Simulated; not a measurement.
`F[SiH2]C[SiH2]F` → `FC[SiH2]F` + `[SiH2]` at 500 K and 1 bar (silylene formation by 1,1-elimination).

Computed with an electronic-structure code on PBE0-D4/def2-TZVP structures; ΔE is electronic, products minus reactants. CBS: MP2 limit from def2 TZ/QZ plus the TZ coupled-cluster correction, frozen cores. This one scheme is used for every species. One conformer a species, not always the lowest.

```
          species  CCSD(T)/CBS energy (Eh)  H − E (kJ/mol)  S (J/(mol·K))
`F[SiH2]C[SiH2]F`               -819.54869           226.8          434.3
      `FC[SiH2]F`               -529.16787           166.0          357.9
         `[SiH2]`               -290.19011            48.0          226.5
```

H − E and S are ideal-gas, rigid-rotor, harmonic terms from PBE0-D4/def2-TZVP, for one conformer and one mirror image of each species. 1 Eh = 2625.50 kJ/mol, R = 8.31446 J/(mol·K).

Task: By hand: ΔE, ΔH, ΔS and ΔG.

Result: ΔE = (-529.16787) + (-290.19011) − (-819.54869) = 0.19071 Eh = 500.7 kJ/mol. Δ(H − E) = 166.0 + 48.0 − 226.8 = -12.8, so ΔH = 487.9 kJ/mol. ΔS = 357.9 + 226.5 − 434.3 = 150.1 J/(mol·K). ΔG = 487.9 − 500 × (150.1)/1000 = 412.8 kJ/mol.

Task: By hand: the equilibrium constant, and the temperature at which ΔG would vanish if ΔH and ΔS stayed fixed.

Result: log₁₀ K = −ΔG/(RT ln 10) = -43.1. ΔG = 0 at ΔH/ΔS = 3250 K, far beyond where these terms or the molecules hold.

The number of gas molecules changes by +1, which sets the sign of ΔS. A doubt of 5 kJ/mol in ΔE shifts log₁₀ K by 0.5 here. Other conformers and mirror images would add mixing entropy, several J/(mol·K) or more a flexible species. Modes under 60 cm⁻¹, often nearly free rotors, make the harmonic entropy too high. These are equilibria of isolated gas molecules and say nothing of rates. Largest T1 diagnostic: 0.014 (customary marks: 0.02 for closed shells, 0.045 for open ones).

Wall times of runs on species here (3 to 11 atoms): PBE0-D4/def2-TZVP relaxation (3 runs), 1.3 to 22 s each; PBE0-D4/def2-TZVP vibrational analysis (3 runs), 0.9 s to 1.7 min each. They ran on 2 to 4 threads of AMD EPYC 9B14 or Arm Neoverse V1 (where recorded). Some hosts were shared, so the times are rough. The program was a development build.
